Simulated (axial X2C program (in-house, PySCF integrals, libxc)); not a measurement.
# LvH⁻: cheaper levels and CCSD(T), with spin–orbit coupling

Calculated with an in-house relativistic program for diatomic molecules. Two-component (2c) means X2C with spin–orbit coupling and atomic mean-field two-electron Coulomb and Gaunt terms. Basis: Lv dyall-acv3z [15s17p12d9f1g], H dyall-av3z [7s3p2d] (cores contracted in-house); Gaussian nuclei, density fitting, unrestricted open shells. Masses: Lv 293 u (mass number), H 1.008 u.

State: Ω = 0 (closed shell); fragments Lv- + H for PBE0, HF, MP2; Lv + H- for CCSD, TPSSh, CCSD(T).

```json
{"level": "PBE0", "Re (Å)": "2.078", "ωe (cm⁻¹)": "1177.3"}
{"level": "HF", "Re (Å)": "2.145", "ωe (cm⁻¹)": "1054.7"}
{"level": "MP2", "Re (Å)": "2.080", "ωe (cm⁻¹)": "1191.0"}
{"level": "CCSD", "Re (Å)": "2.117", "ωe (cm⁻¹)": "1117.0"}
{"level": "TPSSh", "Re (Å)": "2.086", "ωe (cm⁻¹)": "1177.2"}
```

Correlated methods: 8 electrons correlated (number of frozen shells: Lv 6 s, 5 p, 4 d, 2 f; H none), 228 virtual spin orbitals or spinors in MP2, 90 natural virtuals in coupled cluster.

CCSD(T), same Hamiltonian and basis:

Re = 2.116 Å, ωe = 1115.8 cm⁻¹; T1 = 0.020 (Lee–Taylor normalisation).

Task: Give the differences from CCSD(T) in the columns below.

Result: 

```json
{"level": "PBE0", "ΔRe (Å)": "-0.038", "Δωe (cm⁻¹)": "62"}
{"level": "HF", "ΔRe (Å)": "0.029", "Δωe (cm⁻¹)": "-61"}
{"level": "MP2", "ΔRe (Å)": "-0.036", "Δωe (cm⁻¹)": "75"}
{"level": "CCSD", "ΔRe (Å)": "0.001", "Δωe (cm⁻¹)": "1"}
{"level": "TPSSh", "ΔRe (Å)": "-0.030", "Δωe (cm⁻¹)": "61"}
```

Occupations by symmetry block were frozen at the best pattern of an incomplete PBE0 search. Closed shells are restricted here (equal orbitals for both partners); the stretched side of such a curve lies too high. De is not given where an atomic determinant may have missed its ground term or J level, or where the truncated virtual space spoils (T). Coupled cluster ran in a truncated set of natural virtual spinors; the MP2 energy of the rest was added. (T) has no such correction and the atoms are truncated less, which lowers De at CCSD(T) by a hundredth of an eV or more. The functionals have no current-density term, which raises determinants with orbital currents, atoms included. The highest occupied level of some functionals is positive through self-interaction error; at Hartree–Fock it is bound. With the outer-core shells frozen, correlated bond lengths of heavy atoms tend to come out a few hundredths of an ångström too long.

Time and hardware: 5 timed runs behind this (inputs of 2 atoms) took 9.5 to 35 s of wall time each (median 12 s), on one thread of Arm Neoverse N1. The hosts were shared, so the times are rough.
